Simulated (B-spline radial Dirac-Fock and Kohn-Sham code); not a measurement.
## Scattering functions of No⁴⁸⁺

System: No⁴⁸⁺ in the configuration [Kr] 4d10 4f8.

The computed values come from a radial B-spline solver: Dirac-Fock densities. f₀ is the Fourier transform of the spherical electron density, S the Waller-Hartree incoherent function, and s = sin θ/λ.

| s (Å⁻¹) | f₀ | S |
| --- | --- | --- |
| 0 | 54.000 | 0.000 |
| 0.06 | 53.930 | 0.051 |
| 0.07 | 53.905 | 0.069 |
| 0.09 | 53.843 | 0.114 |
| 0.11 | 53.766 | 0.171 |
| 0.13 | 53.673 | 0.238 |
| 0.16 | 53.507 | 0.359 |
| 0.2 | 53.232 | 0.558 |
| 0.24 | 52.899 | 0.798 |
| 0.3 | 52.294 | 1.233 |
| 0.36 | 51.568 | 1.751 |
| 0.45 | 50.271 | 2.666 |
| 0.55 | 48.570 | 3.848 |
| 0.67 | 46.233 | 5.440 |
| 0.82 | 42.989 | 7.593 |
| 1.01 | 38.625 | 10.410 |
| 1.24 | 33.397 | 13.722 |
| 1.52 | 27.703 | 17.411 |
| 1.87 | 22.180 | 21.461 |
| 2.29 | 17.858 | 25.681 |
| 2.81 | 14.805 | 30.136 |
| 3.44 | 12.439 | 34.423 |
| 4.23 | 9.905 | 38.321 |

f₀ starts at the number of electrons, 54, and has fallen to half at s ≈ 1.56 Å⁻¹. The sum of ⟨r²⟩ over the electrons is 2.633 bohr².
